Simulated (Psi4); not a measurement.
Psi4 was given this input:
```
memory 2 GB

molecule {
1 1
  O    -0.10364914   -0.12932954    0.58989088
  C     0.11172867    0.04016533   -0.60083038
  H     0.14193939    1.01608503   -1.10404748
  H     0.28838394   -0.85776849   -1.21133073
  H    -0.27150229    0.63532785    1.20123344
}

set basis pcseg-1

energy('scf')
print_variables()
```

Q: What does this run give for the total energy, number of basis functions, nuclear repulsion energy?

A: 
* **total energy**: -114.1274 Eh
* **number of basis functions**: 43
* **nuclear repulsion energy**: 37.3455 Eh
